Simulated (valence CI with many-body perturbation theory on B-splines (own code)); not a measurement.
**E1 line list for Og87+**

Level of theory: valence CI with perturbative core correlation (CI+MBPT): three valence electrons over a frozen Dirac-Fock core [Ar] 3d10, a basis of 11 s, 11 p, 9 d, 7 f, 5 g, 2 h, 1 i functions for each j, with the one-electron correlation potential Σ1, the two-electron term Σ2, the three-electron term Σ3, Breit, model QED; selected CI, second order for the rest (own B-spline code, finite nucleus).

The last digits are not significant, and no measured levels were compared; by estimate large intervals hold to a few tenths of a per cent, small ones and those within an open d or f shell to about a per cent. The list stops below the first excitations out of the core. The start configuration was taken from a lighter ion of the sequence.

Lines 151 to 200 of 267 in falling wavelength, among levels below 28173 × 10³ cm⁻¹, chosen from the strongest by gf and those to the six lowest levels. Wavelengths and rates use the calculated energies. Electric multipoles are in the length gauge, E1 and E2 with the static RPA response of the core. Weak lines are less certain than strong ones. Lines between different terms over intervals too small for the method are left out, as are lines whose strength nearly cancels. The highest levels of a list are the least certain.

Levels are named by their leading jj configuration (3d3/2^4 stands for four electrons in 3d with j = 3/2), which in mixed levels can hold well under half, so a name can repeat and another be missing. Letters in brackets count levels of one name in rising energy.

```
λ vac (Å)                          Upper                       Lower   A (s⁻¹)  log gf  Branch %
    10.56         (4s 4p1/2 4f7/2) J=5/2          (4s^2 4p3/2) J=3/2  2.27e+09   -3.64       0.2
    10.40          (4p1/2^2 4f7/2) J=7/2      (4s 4p1/2 4p3/2) J=5/2  1.10e+09   -3.85       0.1
    9.441         (4s 4p3/2 4d3/2) J=7/2          (4s^2 4d5/2) J=5/2  2.44e+11   -1.58       0.4
    9.281  (4p1/2 4p3/2 4d3/2) J=5/2 [b]      (4s 4p1/2 4d5/2) J=3/2  2.92e+11   -1.65       0.3
    8.136     (4s 4p1/2 4p3/2) J=3/2 [a]          (4s^2 4p1/2) J=1/2  9.99e+11   -1.40      98.3
    8.133     (4s 4p3/2 4d3/2) J=3/2 [a]          (4s^2 4d3/2) J=3/2  2.12e+12   -1.08       3.4
    8.127  (4p1/2 4p3/2 4d3/2) J=3/2 [a]      (4s 4p1/2 4d3/2) J=1/2  1.30e+12   -1.29       2.7
    8.126     (4s 4p3/2 4d3/2) J=5/2 [a]          (4s^2 4d3/2) J=3/2  1.11e+12   -1.18       1.5
    8.115     (4s 4p3/2 4d5/2) J=5/2 [a]          (4s^2 4d5/2) J=5/2  1.06e+13   -0.20      79.4
    8.088             (4s 4p3/2^2) J=5/2          (4s^2 4p3/2) J=3/2  1.64e+13   -0.02      99.6
    8.068     (4s 4p3/2 4d5/2) J=7/2 [a]          (4s^2 4d5/2) J=5/2  6.18e+12   -0.32      63.5
    8.056          (4p1/2 4p3/2^2) J=3/2      (4s 4p1/2 4p3/2) J=1/2  3.45e+13    0.13      38.3
    8.051     (4s 4p3/2 4d5/2) J=3/2 [a]          (4s^2 4d5/2) J=5/2  7.11e+12   -0.56      66.5
    8.039          (4p1/2 4p3/2^2) J=3/2  (4s 4p1/2 4p3/2) J=3/2 [b]  4.57e+12   -0.75       5.1
    8.025          (4p1/2 4p3/2^2) J=5/2  (4s 4p1/2 4p3/2) J=3/2 [b]  3.48e+13    0.30      53.5
    8.020  (4p1/2 4p3/2 4d3/2) J=5/2 [a]      (4s 4p1/2 4d3/2) J=5/2  1.62e+13   -0.03      44.0
    7.997  (4p1/2 4p3/2 4d3/2) J=3/2 [a]      (4s 4p1/2 4d3/2) J=5/2  9.96e+12   -0.42      20.3
    7.996     (4s 4p3/2 4d5/2) J=7/2 [b]          (4s^2 4d5/2) J=5/2  5.77e+13    0.65      95.7
    7.982  (4p1/2 4p3/2 4d3/2) J=3/2 [b]  (4s 4p1/2 4d3/2) J=3/2 [b]  1.19e+13   -0.34      10.4
    7.974  (4p1/2 4p3/2 4d3/2) J=5/2 [b]  (4s 4p1/2 4d3/2) J=3/2 [b]  4.70e+13    0.43      43.6
    7.968     (4s 4p3/2 4d3/2) J=3/2 [b]          (4s^2 4d3/2) J=3/2  4.67e+13    0.25      38.0
    7.964  (4p1/2 4p3/2 4d3/2) J=1/2 [b]  (4s 4p1/2 4d3/2) J=3/2 [b]  4.37e+12   -1.08       4.3
    7.960          (4p1/2 4p3/2^2) J=1/2      (4s 4p1/2 4p3/2) J=1/2  1.79e+13   -0.47      24.0
    7.957      (4p1/2 4p3/2 4d3/2) J=7/2      (4s 4p1/2 4d3/2) J=5/2  4.75e+13    0.56      99.1
    7.955  (4p1/2 4p3/2 4d3/2) J=3/2 [b]      (4s 4p1/2 4d3/2) J=1/2  1.69e+13   -0.19      14.8
    7.944          (4p1/2 4p3/2^2) J=1/2  (4s 4p1/2 4p3/2) J=3/2 [b]  5.30e+13    0.00      71.1
    7.940     (4s 4p3/2 4d3/2) J=5/2 [b]          (4s^2 4d3/2) J=3/2  8.82e+13    0.70      64.2
    7.939          (4p1/2^2 4p3/2) J=3/2          (4s 4p1/2^2) J=1/2  2.81e+13    0.03      98.9
    7.939     (4s 4p1/2 4p3/2) J=3/2 [b]          (4s^2 4p1/2) J=1/2  4.12e+13    0.19      99.8
    7.938  (4p1/2 4p3/2 4d3/2) J=1/2 [b]      (4s 4p1/2 4d3/2) J=1/2  2.89e+13   -0.26      28.7
    7.935          (4p1/2 4p3/2^2) J=3/2      (4s 4p1/2 4p3/2) J=5/2  5.86e+12   -0.65       6.5
    7.930  (4p1/2 4p3/2 4d3/2) J=5/2 [a]  (4s 4p1/2 4d3/2) J=3/2 [a]  1.93e+13    0.04      52.4
    7.926             (4s 4p3/2^2) J=1/2          (4s^2 4p3/2) J=3/2  4.77e+13   -0.05      99.8
    7.923         (4s 4p1/2 4p3/2) J=1/2          (4s^2 4p1/2) J=1/2  6.66e+13    0.10      99.9
    7.920          (4p1/2 4p3/2^2) J=5/2      (4s 4p1/2 4p3/2) J=5/2  2.99e+13    0.23      46.0
    7.920     (4s 4p3/2 4d3/2) J=1/2 [b]          (4s^2 4d3/2) J=3/2  7.24e+13    0.13      51.7
    7.913     (4s 4p3/2 4d5/2) J=3/2 [b]          (4s^2 4d5/2) J=5/2  5.86e+13    0.34      94.4
    7.906  (4p1/2 4p3/2 4d3/2) J=3/2 [a]  (4s 4p1/2 4d3/2) J=3/2 [a]  3.28e+13    0.09      66.9
    7.902             (4s 4p3/2^2) J=3/2          (4s^2 4p3/2) J=3/2  9.88e+13    0.57      99.9
    7.902  (4p1/2 4p3/2 4d3/2) J=1/2 [a]  (4s 4p1/2 4d3/2) J=3/2 [a]  4.81e+13   -0.05      97.4
    7.886     (4s 4p3/2 4d5/2) J=5/2 [b]          (4s^2 4d5/2) J=5/2  5.50e+13    0.49      90.3
    7.847          (4p1/2 4p3/2^2) J=3/2  (4s 4p1/2 4p3/2) J=3/2 [a]  4.51e+13    0.22      50.0
    7.833          (4p1/2 4p3/2^2) J=5/2  (4s 4p1/2 4p3/2) J=3/2 [a]  1.60e+11   -2.05       0.2
    7.830  (4p1/2 4p3/2 4d3/2) J=3/2 [b]      (4s 4p1/2 4d3/2) J=5/2  6.53e+11   -1.62       0.6
    7.823  (4p1/2 4p3/2 4d3/2) J=5/2 [b]      (4s 4p1/2 4d3/2) J=5/2  2.45e+12   -0.87       2.3
    7.756          (4p1/2 4p3/2^2) J=1/2  (4s 4p1/2 4p3/2) J=3/2 [a]  3.48e+12   -1.20       4.7
    7.737  (4p1/2 4p3/2 4d3/2) J=5/2 [b]  (4s 4p1/2 4d3/2) J=3/2 [a]  4.79e+12   -0.59       4.5
    7.727  (4p1/2 4p3/2 4d3/2) J=1/2 [b]  (4s 4p1/2 4d3/2) J=3/2 [a]  1.45e+12   -1.59       1.4
    7.663     (4s 4p1/2 4d3/2) J=3/2 [a]          (4s 4p1/2^2) J=1/2  2.57e+12   -1.04      95.8
    7.654  (4p1/2 4p3/2 4d3/2) J=5/2 [a]       (4p1/2^2 4p3/2) J=3/2  1.07e+12   -1.25       2.9
```

Run time: the calculation behind this needed 1.8 min (wall time) on one thread of Arm Neoverse V2. The host was shared with other jobs, which can slow a run.
